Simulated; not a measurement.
Basis sets compared for (NMe2)2Ti(OSiH2)2O (C₄H₁₆N₂O₃Si₂Ti). Total charge 0; singlet. Geometry PBE-D4/def2-SVP. The program on 2 threads of AMD EPYC 7R13 on a shared host and a share (18 GiB) of an NVIDIA H100 80GB HBM3; times are rough, and most runs start from earlier orbitals.

```xyz
28

Ti    0.0766    0.0010   -0.1314
N    -1.3982    0.3787    1.0055
C    -1.6020    0.0249    2.3924
C    -2.4905    1.1375    0.4270
N     1.3209   -0.9937    0.8878
C     2.3882   -0.3634    1.6386
C     1.3247   -2.4427    0.9125
O    -0.5002   -0.8744   -1.6481
Si   -0.4872   -0.4506   -3.2701
O     0.2576    1.0460   -3.4386
Si    0.8833    2.1769   -2.3647
O     0.7694    1.5712   -0.8058
H    -1.7256    0.9289    3.0392
H    -0.7383   -0.5533    2.7755
H    -2.5214   -0.5961    2.5332
H    -2.6576    2.1042    0.9624
H    -2.2847    1.3837   -0.6369
H    -3.4530    0.5699    0.4532
H     2.3380    0.7408    1.5357
H     3.3958   -0.6885    1.2826
H     2.3278   -0.6076    2.7272
H     2.2824   -2.8635    0.5197
H     1.1903   -2.8388    1.9485
H     0.5016   -2.8459    0.2861
H    -1.8945   -0.3439   -3.7821
H     0.2923   -1.4644   -4.0547
H     0.0822    3.4412   -2.4827
H     2.3222    2.4221   -2.7121
```

The 6-31G sets use Cartesian d functions. B3LYP takes the VWN-RPA correlation. Single mean-field runs in def2-TZVP are fitted with def2-universal-jkfit.

Binding counts from free atoms (Ti triplet, N quartet, C triplet, O triplet, Si triplet, H doublet) in the same basis, without a counterpoise term.

```
           level  functions  energy (Eh)  HOMO (eV)  LUMO (eV)  binding per atom (eV)  wall time
       HF/STO-3G         97   -1899.3936      -6.80       9.10                   3.68      1.6 s
        HF/6-31G        168   -1920.4548      -9.30       2.73                   2.60        2 s
 PBE-D4/def2-SVP        273   -1924.2880      -5.00      -2.03                   4.26      1.9 s
  B3LYP-D4/6-31G        168   -1925.7954      -5.84      -1.14                   3.93      2.6 s
PBE0-D4/def2-SVP        273   -1924.3772      -6.31      -1.16                   4.14      3.7 s
```

Task: Estimate the rows for HF/def2-TZVP (with forces), PBE-D4/def2-TZVP (with forces), B3LYP-D4/def2-TZVP, PBE0-D4/def2-TZVP.

Result: 
| level | functions | energy (Eh) | HOMO (eV) | LUMO (eV) | binding per atom (eV) | wall time |
| --- | --- | --- | --- | --- | --- | --- |
| HF/def2-TZVP (with forces) | 494 | -1921.1030 | -9.49 | 2.36 | 2.90 | 2.5 s |
| PBE-D4/def2-TZVP (with forces) | 494 | -1925.1836 | -5.14 | -2.14 | – | 3.1 s |
| B3LYP-D4/def2-TZVP | 494 | -1926.3811 | -6.19 | -1.45 | 4.14 | 3.1 s |
| PBE0-D4/def2-TZVP | 494 | -1925.2651 | -6.39 | -1.18 | 4.12 | 2.3 s |
